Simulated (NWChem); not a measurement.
|  | SMILES | formula | geometry optimised at |
|---|---|---|---|
| A | [Cl][Mo](=[O])([SH])=[S] | MoHS2OCl | PBE0/def2-SVP |
| B | [SiH3][Cd][Br] | CdSiH3Br | PBE0/def2-SVP |
| C | [Sr]([Cl])[SH] | SrHSCl | PBE-D3(BJ)/def2-SVP |
| D | [CH3][In]([CH3])[F] | C2H6FIn | PBE-D3(BJ)/def2-SVP |

Q: Rank by dipole moment, lowest first, as NWChem gives it at PBE/STO-3G, non-relativistic. Flexible species stand in one conformer each, which need not be the lowest.

A: D (0.53 D), B (1.42 D), A (2.25 D), C (5.99 D)
